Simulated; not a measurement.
The thorium ion Th74+, configuration [Ne] 3s2 3p4 (the NIST ground configuration).

Method: Dirac Kohn-Sham, BLYP, spin-unpolarised, spherical densities, finite nucleus; open shells fill j = l - 1/2 first; Fermi nuclear charge, rms radius 5.7848 fm; computed with a radial shooting solver on a logarithmic mesh with Libxc functionals.

Energy parts (hartree):
| part | energy |
|---|---|
| total | -19616.3389 |
| kinetic | 24914.5951 |
| electron-nucleus | -45997.6219 |
| Hartree | 1688.4064 |
| exchange-correlation | -221.7185 |

Orbitals (lengths in bohr, moments of r in powers of bohr; <r^-3> diverges for s and p1/2):
orbital,occ.,eigenvalue (hartree),<r^-3>,<r>
1s1/2,2,-4274.588,-,0.01410
2s1/2,2,-982.0423,-,0.05793
2p1/2,2,-958.3261,-,0.04699
2p3/2,4,-829.6772,33390,0.05666
3s1/2,2,-391.4241,-,0.1425
3p1/2,2,-382.5527,-,0.1329
3p3/2,2,-348.0160,9762,0.1475

The highest occupied level is 3p3/2 at -9470.0 eV. For comparison, the ionisation energy in NIST's Atomic Spectra Database is 9540 eV (theoretical). In exact Kohn-Sham theory the highest level is minus the ionisation energy, but local and semilocal functionals leave it too shallow, through self-interaction and a potential that decays too fast; potentials with the right tail come closer. Summed over all electrons, <r^2> = 0.1682 bohr^2, which gives a Langevin (diamagnetic) susceptibility term of -0.133 x 10^-6 cm^3/mol. The density falls to 0.001 e/bohr^3 at r = 0.46 bohr. The electron density at the nucleus is 5.2e+06 e/bohr^3.

Beside tabulated values, note that spin-unpolarised runs miss the spin-polarisation part of the exchange energy of open shells.

The calculation behind this took 0.05 s on one thread (processor not recorded).
